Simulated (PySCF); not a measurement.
A survey of ¹⁵N NMR shifts

All values are calculated (PySCF): PBE0/pcSseg-1 with gauge-including orbitals, geometry from GFN2-xTB. One averaged value for each set of equivalent atoms, relativity neglected, one computed conformer, isolated molecule.

Shieldings were converted by a linear fit to measured shifts: ¹⁵N: δ = -148.07 − 0.921σ (rms 6.3 ppm, 71 shifts vs CH3NO2, solution or neat liquid). Occasional misses reach two or three times the rms, and more in compound classes unlike the fitted ones.

(1) Give the ¹⁵N shifts of `CN(C)CC(F)(F)C(F)(F)F`, `C=CC[Si@H](Cl)/N=C\CC#N`, `CP(C)(=S)CCC#N`.

(2) Order these by ¹⁵N shift, lowest first.
A. CCn1cpc(C)c1
B. C[C@H](N)C(F)F
C. CC(C)[P@@H](=S)CC#N

## Answers

(1) 
```json
{"compound": "CN(C)CC(F)(F)C(F)(F)F", "environment": "amine nitrogen", "δ (ppm)": "-364.3"}
{"compound": "[CH2:1]=[CH:2][CH2:3][Si@H:4]([Cl:5])/[N:6]=[CH:7]\\[CH2:8][C:9]#[N:10]", "environment": "N6: imine nitrogen", "δ (ppm)": "-26.2"}
{"compound": "[CH2:1]=[CH:2][CH2:3][Si@H:4]([Cl:5])/[N:6]=[CH:7]\\[CH2:8][C:9]#[N:10]", "environment": "N10: nitrile nitrogen", "δ (ppm)": "-109.0"}
{"compound": "CP(C)(=S)CCC#N", "environment": "nitrile nitrogen", "δ (ppm)": "-116.7"}
```

(2) B (-369.6 ppm, amine nitrogen), A (-202.4 ppm, pyrrole-type ring nitrogen), C (-110.7 ppm, nitrile nitrogen).

Run times: 6 timed runs behind this (PBE0/pcSseg-1 NMR shielding; inputs of 13 to 19 atoms) took 11 s to 3 min of wall time each (median 72 s), on one thread of Arm Neoverse V1 or Intel Xeon at 2.5 GHz (where recorded). Some hosts were shared with other jobs, which can slow a run.
